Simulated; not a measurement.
Results of a calculation; reference values are marked as such.
Species: neutral tennessine. Configuration: [Rn] 5f14 6d10 7s2 7p5 (a chosen configuration; the ground configuration is not known). Code: a radial shooting solver on a logarithmic mesh with Libxc functionals. Model: scalar-relativistic Kohn-Sham, LDA (Slater exchange, Perdew-Wang correlation), spin-polarised, spherical densities, point nucleus; open shells are filled with parallel spins first (spin-orbit coupling, left out, can overturn this in heavy ions).

Local quantities along the radius. ELF = 1/(1 + alpha^2) is the electron localisation function; alpha = (tau - tau_W)/tau_unif compares the Pauli kinetic energy density with that of the uniform gas (summed over spins); s = |grad rho|/(2 (3 pi^2)^(1/3) rho^(4/3)) is the reduced gradient; -r V(r) is the screened charge that the Kohn-Sham potential of spin up presents (atomic units); 4 pi r^2 rho is in e/bohr. tau is taken from the large components.

r (bohr)    ELF    alpha       s  -r V(r)  4 pi r^2 rho
0.001307  1.000  0.02215  0.9048    115.7         118.2
0.001533  0.999  0.02708  0.8639    115.5         131.8
0.001785  0.999  0.03328  0.8331    115.2         144.8
0.002095  0.998  0.04212  0.8089    114.9         158.1
0.002458  0.997  0.05447  0.7930    114.5         170.4
0.002885  0.995  0.07218  0.7851    114.1         180.8
0.003386  0.990  0.09830  0.7849    113.7         188.5
0.003973  0.981   0.1379  0.7919    113.1         192.7
0.004625  0.963   0.1955  0.8038    112.5         192.9
0.005428  0.922   0.2900  0.8187    111.8         189.0
0.00637   0.839   0.4387  0.8292    111.0         181.3
0.007475  0.695   0.6630  0.8226    110.1         171.3
0.008772  0.518   0.9639  0.7805    109.1         161.6
0.01029   0.382    1.272  0.6863    107.9         155.3
0.01198   0.330    1.426  0.5542    106.6         155.7
0.01406   0.360    1.334  0.4114    105.2         165.2
0.0165    0.469    1.065  0.3161    103.5         184.3
0.01937   0.611   0.7982  0.2871    101.6         209.5
0.02273   0.718   0.6264  0.3105    99.48         233.8
0.02646   0.760   0.5619  0.3612    97.26         248.0
0.03105   0.735   0.6001  0.4262    94.68         247.3
0.03644   0.625   0.7741  0.4779    91.84         230.9
0.04276   0.455    1.095  0.4705    88.72         208.7
0.05018   0.350    1.362  0.3657    85.33         196.3
0.05888   0.396    1.234  0.2329    81.65         204.8
0.06855   0.546   0.9122  0.1914    77.89         228.1
0.08044   0.673   0.6976  0.2429    73.67         248.2
0.0944    0.678   0.6892  0.3367    69.21         242.6
0.1108    0.541   0.9203  0.4081    64.56         211.0
0.13      0.368    1.310  0.3575    59.74         179.4
0.1526    0.383    1.269  0.2053    54.79         174.7
0.1776    0.561   0.8853  0.1677    50.03         190.5
0.2084    0.689   0.6718  0.2600    45.04         195.3
0.2446    0.656   0.7247  0.4038    40.19         165.4
0.287     0.449    1.108  0.5022    35.53         117.8
0.3368    0.298    1.534  0.3761    31.05         87.45
0.3921    0.429    1.153  0.2035    26.95         83.65
0.4601    0.622   0.7792  0.2318    22.85         86.46
0.54      0.631   0.7652  0.3472    19.04         77.85
0.6337    0.527   0.9475  0.4416    15.64         59.88
0.7436    0.440    1.128  0.4603    12.69         43.57
0.8727    0.463    1.076  0.4343    10.17         33.12
1.016     0.536   0.9306  0.4484    8.134         26.29
1.192     0.559   0.8881  0.5146    6.343         19.91
1.399     0.517   0.9657  0.5965    4.885         14.16
1.642     0.466    1.071  0.6630    3.730         9.669
1.927     0.453    1.099  0.7082    2.837         6.564
2.261     0.490    1.020  0.7574    2.163         4.494
2.632     0.546   0.9126  0.8466    1.684         3.106
3.089     0.580   0.8507   1.025    1.310         2.001
3.625     0.553   0.8991   1.338    1.031         1.168
4.254     0.442    1.123   1.868   0.8151        0.5925
4.992     0.263    1.674   2.781   0.6355        0.2515
5.858     0.101    2.981   4.435   0.4779       0.08638
6.819     0.026    6.101   7.415   0.3452       0.02500
8.003     0.004    15.63   13.85   0.2268      0.005184
9.391     0.000    49.37   28.53   0.1350     0.0007896

On this mesh the ELF has minima near r = 0.012, 0.050, 0.13, 0.34, 0.74, 1.9 bohr, which separate the shells, and maxima near 0.026 (0.76), 0.094 (0.68), 0.21 (0.69), 0.54 (0.63), 1.2 (0.56), 3.1 (0.58).

Self-consistent cycle (total energy in hartree, residual of the potential): 1: -53163.40038, 2e+01; 2: -53165.07910, 1e+01; 3: -53159.36337, 2e+00; 4: -53158.14141, 2e-01; 5: -53158.10183, 2e-02; 6: -53158.10969, 3e-03; 7: -53158.11025, 4e-04; 8: -53158.11035, 3e-04; 9: -53158.11034, 9e-05; 10: -53158.11034, 2e-05; 11: -53158.11034, 6e-07; 12: -53158.11034, 3e-08; 13: -53158.11034, 1e-08.

Run time: the run behind this needed 0.45 s (wall time) on one thread (processor not recorded).
